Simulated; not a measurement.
Basis sets compared for the cluster Ge3C2. The state is a singlet with charge 0. Geometry PBE-D4/def2-SVP. The program on 4 threads of Intel Xeon on a shared host; times are rough, and most runs start from earlier orbitals.

```xyz
5

Ge    1.575    1.738   -0.502
Ge   -1.557   -1.818    0.562
Ge   -0.832    0.692   -0.803
C    -0.040   -0.797    0.512
C     0.854    0.185    0.230
```

The structure comes from a short search, and lower isomers may exist.

Binding counts from free atoms (Ge triplet, C triplet) in the same basis, without a counterpoise term.

```
                            level  functions  energy (Eh)  HOMO (eV)  LUMO (eV)  binding per atom (eV)  wall time
                  PBE-D4/def2-SVP        124   -6305.2925      -4.59      -3.57                   4.17      1.4 s
                 PBE-D4/def2-TZVP        206   -6306.1601      -4.58      -3.55                   4.15      2.7 s
r2SCAN-D4/def2-TZVP (with forces)        206   -6307.1007      -4.78      -3.54                   3.94      5.5 s
                 PBE0-D4/def2-SVP        124   -6305.4299      -5.28      -2.82                   3.94      2.5 s
                PBE0-D4/def2-TZVP        206   -6306.2971      -5.25      -2.78                   3.92        7 s
```

(1) Estimate the rows for PBE-D4/def2-TZVPD, r2SCAN-D4/def2-TZVPD, PBE0-D4/def2-TZVPD.

## Answers

(1) 
```tsv
level	functions	energy (Eh)	HOMO (eV)	LUMO (eV)	binding per atom (eV)	wall time
PBE-D4/def2-TZVPD	236	-6306.1615	-4.60	-3.58	4.16	3.2 s
r2SCAN-D4/def2-TZVPD	236	-6307.1020	-4.79	-3.54	3.95	7 s
PBE0-D4/def2-TZVPD	236	-6306.2984	-5.26	-2.80	3.93	6 s
```
